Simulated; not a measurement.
`CC(C)[Si]O` + `C#CN` → `C#CNC` + `CC[Si]O`  (substitution at a C–C bond)

Calculated with an electronic-structure code (gas phase, PBE0-D4/def2-TZVP geometries, no zero-point term in ΔE). CCSD(T)/CBS adds triple-zeta CCSD(T) − MP2 to the extrapolated MP2 energy (def2 sets, frozen cores). This one scheme is used for every species. One conformer a species, not always the lowest.

`CC(C)[Si]O`:

Cartesian coordinates in Å:
```
C -0.310 0.316 -1.121
C 0.510 0.171 0.150
C -0.145 0.882 1.337
Si 0.968 -1.616 0.707
O 0.266 -2.558 -0.457
H 0.185 -0.133 -1.989
H -1.297 -0.150 -1.016
H -0.490 1.367 -1.371
H 1.495 0.641 -0.009
H 0.442 0.776 2.254
H -1.141 0.476 1.541
H -0.266 1.953 1.144
H -0.217 -2.125 -1.169
```

`C#CN`:

```xyz
6

C    -0.104    0.234    1.423
C    -0.014    0.108    0.231
N     0.091    0.032   -1.107
H    -0.184    0.342    2.477
H     0.940   -0.396   -1.444
H    -0.728   -0.321   -1.579
```

`C#CNC`:

```xyz
9

C    -0.530    0.497    2.079
C    -0.515    0.419    0.879
N    -0.515    0.278   -0.452
C     0.517   -0.551   -1.052
H    -0.559    0.569    3.139
H    -0.717    1.127   -0.957
H     0.310   -0.654   -2.118
H     0.483   -1.542   -0.599
H     1.526   -0.143   -0.920
```

`CC[Si]O`:

Cartesian coordinates in Å:
```
C 0.375 -0.165 -0.910
C -0.863 0.261 -0.136
Si -0.796 0.353 1.775
O 0.756 -0.122 2.095
H 0.699 -1.173 -0.632
H 0.206 -0.179 -1.990
H 1.216 0.515 -0.733
H -1.209 1.254 -0.463
H -1.714 -0.398 -0.363
H 1.330 -0.347 1.356
```

```
     species  CCSD(T)/def2-TZVPP energy (Eh)
`CC(C)[Si]O`                      -483.10745
      `C#CN`                      -132.46116
     `C#CNC`                      -171.69048
   `CC[Si]O`                      -443.86917
```

Question: Work out ΔE.

Answer: ΔE = (-171.69048) + (-443.86917) − (-483.10745) − (-132.46116) = 0.00896 Eh = +23.5 kJ/mol. CCSD(T)/CBS gives +24.3 kJ/mol.

Largest T1 diagnostic among the species: 0.013.

The D4 term adds +4.8 kJ/mol with B3LYP and +2.6 kJ/mol with PBE0; it sums over pairs of atoms, weighted by their polarisabilities, and B3LYP, whose exchange is more repulsive, gets the larger term. From BLYP to BHLYP (50 % exact exchange), in def2-TZVPP and without D4, ΔE moves by +3.0 kJ/mol.

B3LYP here is the variant with VWN-RPA as its local correlation; programs differ in this.

Wall times of runs on species here (6 to 13 atoms): PBE0-D4/def2-TZVPP single point (4 runs), 0.6 to 2.6 s each; PBE0-D4/def2-TZVP relaxation (4 runs), 4.1 to 39 s each; CCSD(T)/def2-TZVPP single point (4 runs), 3.3 s to 2.8 min each; PBE0-D4/def2-TZVP vibrational analysis (4 runs), 15 s to 2.5 min each. They ran on 2 to 4 threads of Arm Neoverse V2 (where recorded). Some hosts were shared, so the times are rough. The program was a development build.
